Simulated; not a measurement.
Values are calculated unless marked as measured or tabulated.
Species: Dy III. Configuration: [Xe] 4f10.

Level of theory: scalar-relativistic Kohn-Sham, r2SCAN, spin-polarised, spherical densities, finite nucleus; open shells are filled with parallel spins first (spin-orbit coupling, left out, can overturn this in heavy ions); meta-GGA in the generalised Kohn-Sham scheme; Fermi nuclear charge, rms radius 5.2218 fm (a radial shooting solver on a logarithmic mesh with Libxc functionals).

Energy parts (eV):
total: -330806.41
kinetic: 356852.86
electron-nucleus: -808645.81
Hartree: 128152.39
exchange-correlation: -7165.85

Orbitals (lengths in bohr, moments of r in powers of bohr; r(max) is where P^2 peaks):
orbital	occ.	eigenvalue (eV)	<r^2>	r(max)	<r^4>
1s up	1	-53743.30	0.0006096	0.01338	9.930e-07
1s down	1	-53743.30	0.0006096	0.01338	9.930e-07
2s down	1	-8983.226	0.009518	0.07600	0.0001560
2s up	1	-8983.224	0.009518	0.07600	0.0001560
2p up	3	-7969.079	0.007710	0.06169	0.0001177
2p down	3	-7969.071	0.007710	0.06169	0.0001177
3s up	1	-2019.282	0.06272	0.2152	0.005939
3s down	1	-2017.262	0.06264	0.2151	0.005924
3p up	3	-1706.339	0.06306	0.2115	0.006263
3p down	3	-1704.318	0.06297	0.2114	0.006243
3d up	5	-1303.553	0.05289	0.1732	0.004975
3d down	5	-1301.995	0.05278	0.1731	0.004952
4s up	1	-416.5063	0.3173	0.4943	0.1463
4s down	1	-411.9696	0.3173	0.4942	0.1464
4p up	3	-313.0139	0.3589	0.5162	0.1928
4p down	3	-308.4816	0.3590	0.5160	0.1931
4d up	5	-171.4860	0.4320	0.5350	0.3051
4d down	5	-166.9440	0.4333	0.5348	0.3083
5s up	1	-65.2763	1.891	1.157	5.318
5s down	1	-63.1694	1.949	1.168	5.672
5p up	3	-40.8068	2.616	1.316	10.59
5p down	3	-39.3930	2.709	1.333	11.40
4f up	7	-18.3946	0.9588	0.5393	2.808
4f down	3	-14.4196	1.112	0.5415	4.316
6s up	0	-13.5886	13.14	3.066	254.0
6s down	0	-13.2232	13.71	3.139	277.0
5d up	0	-13.2099	6.764	1.858	82.66
5d down	0	-12.6448	7.193	1.900	94.09
6p down	0	-9.1470	21.91	3.930	706.4

The highest occupied level is 4f down at -14.420 eV. The spin density at the nucleus is 6.09 e/bohr^3 (1s 0.01, 2s -0.40, 3s -13.27, 4s 2.80, 5s 16.96). Summed over all electrons, <r^2> = 38.08 bohr^2, which gives a Langevin (diamagnetic) susceptibility term of -30.2 x 10^-6 cm^3/mol. For comparison, the ionisation energy in NIST's Atomic Spectra Database is 22.89 eV (semi-empirical). In exact Kohn-Sham theory the highest level is minus the ionisation energy, but local and semilocal functionals leave it too shallow, through self-interaction and a potential that decays too fast; potentials with the right tail come closer. The electron density at the nucleus is 7.773e+05 e/bohr^3 (large components only). The density falls to 0.001 e/bohr^3 at r = 3.38 bohr. Spin moment in Bohr magnetons: 4.

Timing: the run behind this took 0.24 s of wall time on one thread of Arm Neoverse V2. The host was shared with other jobs.
